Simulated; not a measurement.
Method: the program with frozen-core CCSD(T)/cc-pVTZ // M06-2X/def2-TZVP.

Input:
```yaml
crystal:
  periodic: [false, false, false]
  atoms:
    - { symbol: B, position_ang: [1.24861, 0.011236, 0.046484] }
    - { symbol: Ge, position_ang: [-0.824275, 0.021517, -0.048275] }
    - { symbol: H, position_ang: [1.843708, -1.00963, -0.075783] }
    - { symbol: H, position_ang: [1.868707, 1.002157, 0.255921] }
    - { symbol: H, position_ang: [-1.35273, -0.48576, 1.319133] }
    - { symbol: H, position_ang: [-1.430395, 1.421948, -0.295173] }
    - { symbol: H, position_ang: [-1.360834, -0.941217, -1.133911] }
basis:
  gaussian: { orbitals: cc-pVTZ }
correlation:
  method: ccsd_t
```

Output:

```
WARN dft: RAYON_NUM_THREADS=2 ignored (pool sized by the plan → 2); use --threads N
Functional definition: HF
830 factors; integrals over basis functions are off by at most 1.4e-3 eV
mean field evaluation 1: about -57223.5453 eV, gradient 1.3e1 eV
mean field evaluation 2: about -57223.5889 eV, gradient 1.3e1 eV
mean field evaluation 4: about -57224.5728 eV, gradient 1.3e0 eV
mean field evaluation 8: about -57224.5753 eV, gradient 1.4e-3 eV
mean field evaluation 16: about -57224.5704 eV, gradient 1.3e0 eV
mean field -57224.57527616 eV, -2102.9643531886 hartree, gradient 8.6e-7 eV, S^2 0.000000; 0 other end points of the search recorded, 0 dependent functions left out
10 core orbitals not correlated
reference -57224.57527616 eV, -2102.9643531886 hartree; 11, 11 occupied and 122, 122 virtual orbitals, 830 factors
second order -8.53791524 eV of doubles, -0.00000000 eV of singles
cycle   1  -9.15754085 eV  change   -6.2e-1 eV  update   7.9e-2
cycle   2  -9.53830300 eV  change   -3.8e-1 eV  update   2.5e-2
cycle   3  -9.57553161 eV  change   -3.7e-2 eV  update   1.0e-2
cycle   4  -9.57280254 eV  change    2.7e-3 eV  update   3.1e-3
cycle   5  -9.57210865 eV  change    6.9e-4 eV  update   1.1e-3
cycle   6  -9.57161557 eV  change    4.9e-4 eV  update   4.2e-4
cycle   7  -9.57167657 eV  change   -6.1e-5 eV  update   1.6e-4
cycle   8  -9.57173183 eV  change   -5.5e-5 eV  update   4.9e-5
cycle   9  -9.57172631 eV  change    5.5e-6 eV  update   1.4e-5
perturbative correction -0.32861943 eV, -0.0120765412 hartree
Total energy: -57234.47562189 eV, -2103.3281841836 hartree
```

Cost: around 11 core-seconds (rough).
